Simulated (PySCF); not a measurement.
**Nuclear quadrupole coupling in Au(CO)(OMe)**

Au(CO)(OMe), C₂H₃AuO₂ (singlet state).
Geometry (PBE0-D3(BJ)/def2-SVP, Å), atoms numbered from 1 in this order:
```
atom  x, y, z in Å
Au1    0.0018   -0.7297    1.0600
C2     0.0589   -0.8806    2.9290
O3     0.0946   -0.9207    4.0626
O4    -0.0586   -0.6352   -0.8701
C5    -0.0298    0.5391   -1.6157
H6    -0.9200    1.1807   -1.4562
H7    -0.0094    0.2795   -2.6899
H8     0.8626    1.1668   -1.4195
```

Field gradients from the PBE0/pcSseg-1 (def2-TZVP on Au) density (PySCF, non-relativistic but for the core potentials past Kr), principal values in atomic units, ordered |Vxx| ≤ |Vyy| ≤ |Vzz|:

| atom | Vxx | Vyy | Vzz |
| --- | --- | --- | --- |
| O3 | 0.1038 | 0.2268 | -0.3306 |
| O4 | -0.4016 | -1.3569 | 1.7585 |

Task: Find the asymmetry η = (Vxx − Vyy)/Vzz and the couplings χ = eQV/h (234.96 MHz × Q in barn × V in au), with Q(17O) = −0.0256 b.

Result: 
| atom | environment | nucleus | η | χzz (MHz) | χxx (MHz) | χyy (MHz) |
| --- | --- | --- | --- | --- | --- | --- |
| O3 | oxygen bonded to C | 17O | 0.37 | 1.989 | -0.624 | -1.364 |
| O4 | oxygen bonded to Au and C | 17O | 0.54 | -10.58 | 2.42 | 8.16 |

Task: What is Vzz at O4 in SI units (1 au = 9.71736 × 10²¹ V/m²)?

Result: 1.7585 au = 17.088 × 10²¹ V/m².

Task: And the gradient at the other heavy atoms, for which no coupling is worked out here?

Result: 
| atom | environment | Vzz (au) | η |
| --- | --- | --- | --- |
| C2 | carbon bonded to Au and O | -0.750 | 0.05 |
| C5 | carbon bonded to O and 3 H | 0.325 | 0.09 |

Were the hydrogens deuterons (Q(2H) = 0.00286 b), χzz would run from 184 kHz (H6 and H8) to 188 kHz (H7).

Geometry: PBE0-D3(BJ)/def2-SVP; no solvent, vibrations or thermal averaging. Atoms past krypton carry effective core potentials; spin–orbit coupling is left out. The basis is small and wasn't made for field gradients, so the couplings can be 20 % off.

These values come from a run that also computed NMR shieldings. Hardware: one thread of an x86-64 server, on a shared host. Cost: 12 s wall.
